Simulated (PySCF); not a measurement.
## Telling isomers of C$_{6}$H$_{7}$F$_{2}$NSi apart by NMR

- shieldings: GIAO PBE0/pcSseg-1
- GFN2-xTB geometry
- run in PySCF
- a single conformation, one averaged value for each set of equivalent atoms, no relativistic terms, gas phase

Shifts are taken against calculated references (same method and geometry level): TMS for ¹H (σref 31.72), ¹³C (σref 186.93). Splittings of carbon signals by F and P are missing where no couplings were computed. Where no couplings were computed, multiplicities follow the n + 1 count of equivalent neighbours, and m marks all less simple cases (inequivalent or close neighbours, rings, F or P nearby). Shifts are as computed. Against solution values, carbons near 30 ppm lie about +3 ppm off and those near 130 ppm about +5 ppm. Of 1309 compounds with measured shifts, 239 miss one by over three times the rms of a fit or turn the order of signals round; such compounds aren't used in these exercises.

(1) Tabulate the signals of `N#C[C@@]12C[C@@H]1[C@@]2([SiH3])C(F)F`, `C=C1C[C@@](C#N)(C(F)F)[SiH2]1` and their relative energies.

(2) What is the quickest way to tell N#C[C@@]12C[C@@H]1[C@@]2([SiH3])C(F)F from C=C1C[C@@](C#N)(C(F)F)[SiH2]1?

Answers

(1) 
```json
{"SMILES": "N#C[C@@]12C[C@@H]1[C@@]2([SiH3])C(F)F", "carbon types": "3×C 2×CH 1×CH2", "δC": "121.2, 119.6, 45.1, 36.5, 22.7, -0.4", "δH": "6.14 (m, 1H), 3.98 (s, 3H), 2.72 (m, 1H), 1.83 (m, 1H), 1.22 (m, 1H)", "E rel. (kcal/mol)": "25.4"}
{"SMILES": "C=C1C[C@@](C#N)(C(F)F)[SiH2]1", "carbon types": "3×C 1×CH 2×CH2", "δC": "150.6, 140.7, 125.1, 123.0, 43.0, 26.5", "δH": "6.32 (m, 1H), 6.29 (br s, 1H), 6.05 (br s, 1H), 5.45 (m, 1H), 5.23 (m, 1H), 3.31 (m, 1H), 3.27 (m, 1H)", "E rel. (kcal/mol)": "0.0"}
```

Energies are electronic energies at PBE0/pcSseg-1 on these geometries, without zero-point or thermal terms, each for the one conformer computed, which needn't be the lowest.

(2) Both give the same number of carbon signals, but DEPT or the intensities differ. The first has a three-membered-ring carbon (CH) at 22.7 ppm, the second a terminal =CH2 carbon at 140.7 ppm. Their most deshielded carbons lie at 121.2 and 150.6 ppm.

Time and hardware: of two timed runs behind this (PBE0/pcSseg-1 NMR shielding; inputs of 17 atoms), the shorter took 77 s of wall time and the longer 94 s, on one thread of Arm Neoverse N1. The hosts were shared with other jobs.
